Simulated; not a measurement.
Geometry optimisation, RKS PBE-D4/6-31G* in the program.

The input (input.yaml):

```yaml
crystal:
  periodic: [false, false, false]
  atoms:
    - { symbol: B, position_ang: [-0.013493, 0.704129, -0.299567] }
    - { symbol: H, position_ang: [-0.048659, -0.540242, 1.754311] }
    - { symbol: C, position_ang: [1.388063, 0.082777, -0.71158] }
    - { symbol: H, position_ang: [1.379152, -1.021068, -0.672931] }
    - { symbol: H, position_ang: [1.606036, 0.346548, -1.765138] }
    - { symbol: H, position_ang: [2.244156, 0.435518, -0.107088] }
    - { symbol: C, position_ang: [-1.385739, 0.102743, -0.799628] }
    - { symbol: H, position_ang: [-1.495756, -0.950379, -0.481061] }
    - { symbol: H, position_ang: [-2.260724, 0.667415, -0.438616] }
    - { symbol: H, position_ang: [-1.419546, 0.083396, -1.90543] }
    - { symbol: O, position_ang: [-0.088821, 1.87621, 0.452779] }
    - { symbol: H, position_ang: [0.810397, 2.183815, 0.685553] }
    - { symbol: H, position_ang: [-0.122465, 0.159637, 1.859896] }
basis:
  gaussian: { orbitals: "6-31G*" }
hamiltonian:
  xc: pbe
  dispersion: d4
relax:
  f_tol: 0.03
  max_steps: 50
output:
  orbitals: {}
```

Launched with:

```bash
$ dft run input.yaml --threads 1 --pin off --max-ram 2048MiB --backend cpu --events-out ev --progress --plain --runs-dir out
```

Q: Where does it end, and by what steps?

A: The forces met the threshold. The force dipped under the threshold on the way, but the program's further checks kept it going. After 24 steps the energy has fallen by 0.235 eV; H2 moved furthest, 1.83 Å.

| step | energy less start (eV) | largest force component (eV/Å) | accepted |
| --- | --- | --- | --- |
| 0 | 0.0000 | 1.724 | yes |
| 1 | -0.1324 | 0.228 | yes |
| 2 | -0.1813 | 0.197 | yes |
| 3 | -0.2039 | 0.228 | yes |
| 4 | -0.2107 | 0.312 | yes |
| 5 | -0.2166 | 0.068 | yes |
| 6 | -0.2176 | 0.223 | yes |
| 7 | -0.2204 | 0.195 | yes |
| 8 | -0.2222 | 0.102 | yes |
| 9 | -0.2197 | 0.448 | no |
| 10 | -0.2251 | 0.035 | yes |
| 11 | -0.2270 | 0.059 | yes |
| 12 | -0.2288 | 0.108 | yes |
| 13 | -0.2300 | 0.112 | yes |
| 14 | -0.2303 | 0.197 | yes |
| 15 | -0.2318 | 0.182 | yes |
| 16 | -0.2330 | 0.077 | yes |
| 17 | -0.2335 | 0.047 | yes |
| 18 | -0.2340 | 0.026 | yes |
| 19 | -0.2344 | 0.057 | yes |
| 20 | -0.2346 | 0.019 | yes |
| 21 | -0.2348 | 0.016 | yes |
| 22 | -0.2350 | 0.033 | yes |
| 23 | -0.2351 | 0.037 | yes |
| 24 | -0.2353 | 0.018 | yes |

```xyz
13
Properties=species:S:1:pos:R:3
B -0.004 0.599 -0.487
H -0.057 -0.133 3.534
C 1.402 0.157 -1.081
H 1.458 -0.944 -1.175
H 1.525 0.547 -2.109
H 2.279 0.486 -0.494
C -1.375 0.157 -1.140
H -1.494 -0.942 -1.075
H -2.250 0.623 -0.657
H -1.402 0.395 -2.220
O -0.088 1.395 0.636
H 0.805 1.611 0.971
H -0.207 0.180 2.867
```

Whether the end is a true minimum wasn't checked by a vibrational analysis.

Run time: 70 s on 1 thread of Arm Neoverse V1 (shared host), peak memory 0.12 GiB.
